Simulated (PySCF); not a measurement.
**Frontier orbitals and the lowest excitations**

Species: C4H8N2Si2.
Geometry (GFN2-xTB, Å), atoms numbered from 1 in this order:
```xyz
16
C4H8N2Si2 angstrom
C      3.2856    0.8403   -0.3345
C      2.1380    0.0369    0.0228
C      1.1899   -0.6437    0.3270
Si    -0.2938   -1.6497    0.7675
Si    -2.1837   -0.3287    0.6209
N     -1.7753    1.2651    1.1308
C     -2.8168   -0.3343   -1.1502
N     -3.1688   -0.3219   -2.2419
H      2.9700    1.8457   -0.6139
H      3.9708    0.9063    0.5108
H      3.8074    0.3875   -1.1775
H     -0.3319   -2.7931   -0.1546
H     -0.0823   -2.1634    2.1291
H     -3.3871   -0.6766    1.3880
H     -0.8646    1.6396    0.9213
H     -2.4650    1.9990    1.1107
```

Level of theory: TDDFT CAM-B3LYP/def2-SVPD, vertical, gas phase, core orbitals frozen in the response in PySCF 2.14.0, density-fitted response routines. GFN2-xTB frequencies show an imaginary mode (22i cm⁻¹), so this geometry is no minimum at that level.

Kohn–Sham orbitals with the atoms that hold most of them (Löwdin shares over 4%, at most four atoms; ? is withheld):

```
orbital  ε (eV)                             atoms
 HOMO-3  -10.60  N8 18%, Si4 17%, C7 15%, Si5 14%
 HOMO-2   -9.55    N6 62%, Si5 9%, H15 6%, H16 6%
 HOMO-1   -9.36                                 ?
   HOMO   -9.20                                 ?
   LUMO       ?   Si5 26%, Si4 16%, C7 11%, N8 8%
 LUMO+1    0.51  Si4 23%, Si5 18%, C7 14%, N8 13%
 LUMO+2    0.89   Si4 18%, C2 16%, C3 14%, C1 13%
```

Task: Which atoms hold the HOMO-1, and with what shares?

Result: C3 (bonded to C and Si) 38%; C2 (bonded to 2 C) 36%; C1 (bonded to C and 3 H) 7%; Si4 (bonded to C, Si and 2 H) 7%. By element: carbon 82% or more, silicon 7% or more.

Task: Which atoms hold the HOMO, and with what shares?

Result: C3 (bonded to C and Si) 30%; C2 (bonded to 2 C) 29%; Si4 (bonded to C, Si and 2 H) 9%; Si5 (bonded to C, N, Si and H) 8%. By element: carbon 59% or more, silicon 17%.

Task: What is the LUMO energy, and the HOMO–LUMO gap?

Result: ε(LUMO) = 0.00 eV; the gap is 9.20 eV (0.3381 hartree).

Task: How does S1 compare with the orbital gap of 9.20 eV?

Result: S1 is at 5.92 eV (f = 0.0003), 3.28 eV below the gap, made of HOMO-1→LUMO (35%), HOMO-1→LUMO+2 (14%), HOMO-1→LUMO+3 (12%). Its leading pair isn't HOMO and LUMO; the energies of that pair differ by 9.37 eV. Without the coupling terms of the response equations the lowest excitation would equal the gap.

Next come S2 at 6.05 eV (f 0.031), HOMO→LUMO (53%), HOMO-1→LUMO+1 (10%); S3 at 6.16 eV (f 0.0007), HOMO→LUMO+1 (37%), HOMO→LUMO+5 (14%), HOMO-1→LUMO (10%); S4 at 6.21 eV (f 0.024), HOMO-2→LUMO (74%); S5 at 6.61 eV (f 0.046), HOMO→LUMO (24%), HOMO-3→LUMO (20%), HOMO→LUMO+2 (13%).

Löwdin shares depend on the basis, the more so with diffuse functions.

One conformer stands for the species.

Timing: the TDDFT CAM-B3LYP/def2-SVPD run behind this (16 atoms in its input) took 1.7 min on one thread of Arm Neoverse V1, with a peak memory of 1.1 GiB. The host was shared with other jobs.
